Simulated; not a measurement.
Values are calculated unless marked as measured or tabulated.
Ionisation ladder of thallium, from Tl44+ to Tl65+. Each ion is in the ground configuration listed by NIST, and IE = E(next ion) - E(this ion). Level of theory: Dirac Kohn-Sham, PBE, spin-unpolarised, spherical densities, finite nucleus; open shells fill j = l - 1/2 first; Fermi nuclear charge, rms radius 5.4759 fm (a radial shooting solver on a logarithmic mesh with Libxc functionals).

\begin{tabular}{lrrrrrrrr}
species & configuration & IE, Delta-SCF (eV) & -e(HOMO) (eV) & HOMO & <r> HOMO (bohr) & IE, NIST (eV) & kind & error (eV) \\ \hline
Tl44+ & [Kr] 4d1 & 2206.1 & 2174.1 & 4d3/2 & 0.360 & 2202 & theory & +4.1 \\
Tl45+ & [Kr] & 2451.6 & 2420.6 & 4p3/2 & 0.371 & 2447 & theory & +4.6 \\
Tl46+ & [Ar] 3d10 4s2 4p5 & 2513.8 & 2482.7 & 4p3/2 & 0.369 & 2508 & theory & +5.8 \\
Tl47+ & [Ar] 3d10 4s2 4p4 & 2576.3 & 2545.0 & 4p3/2 & 0.367 & 2574 & theory & +2.3 \\
Tl48+ & [Ar] 3d10 4s2 4p3 & 2638.9 & 2607.5 & 4p3/2 & 0.365 & 2635 & theory & +3.9 \\
Tl49+ & [Ar] 3d10 4s2 4p2 & 2865.1 & 2831.6 & 4p1/2 & 0.342 & 2854 & theory & +11.1 \\
Tl50+ & [Ar] 3d10 4s2 4p1 & 2932.1 & 2898.5 & 4p1/2 & 0.340 & 2925 & theory & +7.1 \\
Tl51+ & [Ar] 3d10 4s2 & 3111.5 & 3078.4 & 4s1/2 & 0.344 & 3094 & theory & +17.5 \\
Tl52+ & [Ar] 3d10 4s1 & 3178.2 & 3144.7 & 4s1/2 & 0.342 & 3165 & semi-emp. & +13.5 \\
Tl53+ & [Ar] 3d10 & 5234.9 & 5162.9 & 3d5/2 & 0.159 & 5234 & theory & +0.9 \\
Tl54+ & [Ar] 3d9 & 5379.9 & 5307.1 & 3d5/2 & 0.158 & 5371 & theory & +8.9 \\
Tl55+ & [Ar] 3d8 & 5526.3 & 5452.8 & 3d5/2 & 0.157 & 5518 & theory & +8.3 \\
Tl56+ & [Ar] 3d7 & 5674.1 & 5600.0 & 3d5/2 & 0.155 & 5674 & theory & +0.1 \\
Tl57+ & [Ar] 3d6 & 5823.4 & 5748.5 & 3d5/2 & 0.154 & 5824 & theory & -0.6 \\
Tl58+ & [Ar] 3d5 & 5974.0 & 5898.5 & 3d5/2 & 0.153 & 5969 & theory & +5.0 \\
Tl59+ & [Ar] 3d4 & 6244.7 & 6166.5 & 3d3/2 & 0.148 & 6241 & theory & +3.7 \\
Tl60+ & [Ar] 3d3 & 6402.1 & 6323.2 & 3d3/2 & 0.147 & 6392 & theory & +10.1 \\
Tl61+ & [Ar] 3d2 & 6560.7 & 6481.2 & 3d3/2 & 0.146 & 6560 & theory & +0.7 \\
Tl62+ & [Ar] 3d1 & 6720.7 & 6640.5 & 3d3/2 & 0.145 & 6714 & theory & +6.7 \\
Tl63+ & [Ar] & 7159.1 & 7090.3 & 3p3/2 & 0.169 & 7146 & theory & +13.1 \\
Tl64+ & [Ne] 3s2 3p5 & 7297.1 & 7228.0 & 3p3/2 & 0.168 & 7281 & theory & +16.1 \\
Tl65+ & [Ne] 3s2 3p4 & 7435.3 & 7366.2 & 3p3/2 & 0.167 & 7430 & theory & +5.3 \\
\end{tabular}

Reference values: NIST Atomic Spectra Database (exp. = measured, semi-emp. = semi-empirical, theory = theoretical value adopted there). Errors are taken from the NIST values before rounding. The ionisation energy per charge of the ion left behind rises most, in proportion, at Tl53+ ([Ar] 3d10), from 59.966 to 96.942 eV. Spin polarisation and multiplet splitting are left out, so open shells lie too high by an amount that depends on their filling.

Beside tabulated values, note that spin-unpolarised runs miss the spin-polarisation part of the exchange energy of open shells.

Time and hardware: 23 timed runs behind this needed 0.05 to 0.09 s of wall time each (median 0.06 s), on one thread (processor not recorded).
